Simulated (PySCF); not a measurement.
A side-by-side comparison of computed properties.

First species: C₇H₄ClFO.
SMILES: `O=C(Cl)c1ccc(cc1)F`

Second species: Ga(NMe3)F3, C3H9F3GaN.
SMILES: `C[N](C)(C)->[Ga]([F])([F])[F]`

Levels: PBE0/def2-SVPD for HOMO energy, LUMO energy, HOMO–LUMO gap and static isotropic polarisability; TDDFT PBE0/def2-SVPD for lowest singlet excitation. Geometries: PBE0-D3(BJ)/def2-SVP. Each species is one conformer at its optimised geometry, gas phase, non-relativistic unless stated; the electronic structure was computed with PySCF and density fitting.

Dipoles, sizes and rotational constants follow the conformer. The torsions of the flexible species, by atom-mapped SMILES:
- `[O:1]=[C:2]([Cl:3])[c:4]1[cH:5][cH:6][c:7]([F:8])[cH:9][cH:10]1`: O1–C2–C4–C5 -179°

Values for the first species:

| Item | Value |
| --- | --- |
| HOMO energy | -8.04 eV |
| LUMO energy | -2.33 eV |
| HOMO–LUMO gap | 5.71 eV |
| Lowest singlet excitation | 4.60 eV |
| Static isotropic polarisability | 99.7 au |

(1) Estimate the same properties for the second species, and the change in each.

Results:

(1) 
```json
{"property": "HOMO energy", "first": "-8.04 eV", "second": "-9.34 eV", "second less first": "-1.30 eV"}
{"property": "LUMO energy", "first": "-2.33 eV", "second": "-0.38 eV", "second less first": "+1.95 eV"}
{"property": "HOMO–LUMO gap", "first": "5.71 eV", "second": "8.96 eV", "second less first": "+3.25 eV"}
{"property": "lowest singlet excitation", "first": "4.60 eV", "second": "7.80 eV", "second less first": "+3.20 eV"}
{"property": "static isotropic polarisability", "first": "99.7 au", "second": "68.6 au", "second less first": "-31.1 au"}
```

On the first: In wavenumbers S1 is 37100 cm⁻¹ (1 eV = 8065.54 cm⁻¹). No computed singlet falls in the visible range (750 to 380 nm, 1.65 to 3.26 eV); S1 lies 1.34 eV above its blue end.

On the second: No computed singlet falls in the visible range (750 to 380 nm, 1.65 to 3.26 eV); S1 lies 4.54 eV above its blue end. S1 lies 1.16 eV below the HOMO–LUMO gap; its leading configuration is HOMO→LUMO, weight 0.98. Relativistic effects, spin–orbit coupling among them, are left out although an element past zinc is present.

Cost: of two timed runs behind this (TDDFT PBE0/def2-SVPD; inputs of 14 to 17 atoms), the shorter needed 66 s of wall time and the longer 91 s, on one thread of AMD EPYC 9R45 or Arm Neoverse V2. The hosts were shared with other jobs, which can slow a run.
